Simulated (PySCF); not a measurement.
**Calculated properties of `[BH3-][N+]#CCC(F)(F)F`**

Species: C3H5BF3N.
SMILES with atom numbers: `[BH3-:1][N+:2]#[C:3][CH2:4][C:5]([F:6])([F:7])[F:8]` (hydrogens: H9, H10, H11 on B1; H12, H13 on C4)

Structure used (PBE0-D3(BJ)/def2-SVP), in Å, numbered top down from 1:
```
atom  x, y, z in Å
B1     2.5996    0.6972    0.8315
N2     1.2728    0.1279    0.3399
C3     0.2772   -0.3106   -0.0342
C4    -0.9656   -0.8810   -0.5135
C5    -2.1762    0.0030   -0.2395
F6    -3.2648   -0.5876   -0.7239
F7    -2.3437    0.1922    1.0634
F8    -2.0453    1.1886   -0.8222
H9     3.2989    0.8129   -0.1651
H10    2.3265    1.7713    1.3486
H11    3.0326   -0.1198    1.6323
H12   -0.8990   -1.0484   -1.5997
H13   -1.1338   -1.8556   -0.0295
```

Among its groups: CF3 group and C–F bond.

PBE0-D3(BJ)/def2-SVP geometry optimisation, gas phase (PySCF):

- Point group: Cs
- Rotational constants A, B, C: 4.832, 0.981, 0.964 GHz

From PBE0/def2-SVPD ground state and vertical TDDFT (core frozen in the response) (PySCF):

* Dipole moment: 6.03 D
* HOMO energy: -7.97 eV
* LUMO energy: -1.24 eV
* HOMO–LUMO gap: 6.73 eV
* Lowest singlet excitation: 5.31 eV (234 nm, f = 0.001)
* Strongest line among the 6 lowest singlet transitions: S4 at 6.60 eV (188 nm, f = 0.618)
* Static isotropic polarisability: 69.7 au
* Electronic spatial extent ⟨r²⟩ about the centre of nuclear charge: 1204 bohr²

Monoisotopic mass (most abundant isotopes): 123.0467 u.

S1 lies 1.42 eV below the HOMO–LUMO gap. The largest Löwdin shares of the LUMO are 0.31 on N2, 0.29 on C3, 0.13 on C4 and 0.06 on C5. A dipole of 6.03 D is allowed in Cs, and pure rotational transitions are dipole-allowed. The principal polarisabilities are 53.2, 54.7 and 101.3 au; their mean is the isotropic value.

Wall times with 13 atoms in the input: TDDFT PBE0/def2-SVPD, 72 s; PBE0-D3(BJ)/def2-SVP geometry optimisation, 2.8 min. They ran on one thread (processor not recorded). The times give a sense of scale, and aren't a controlled comparison.
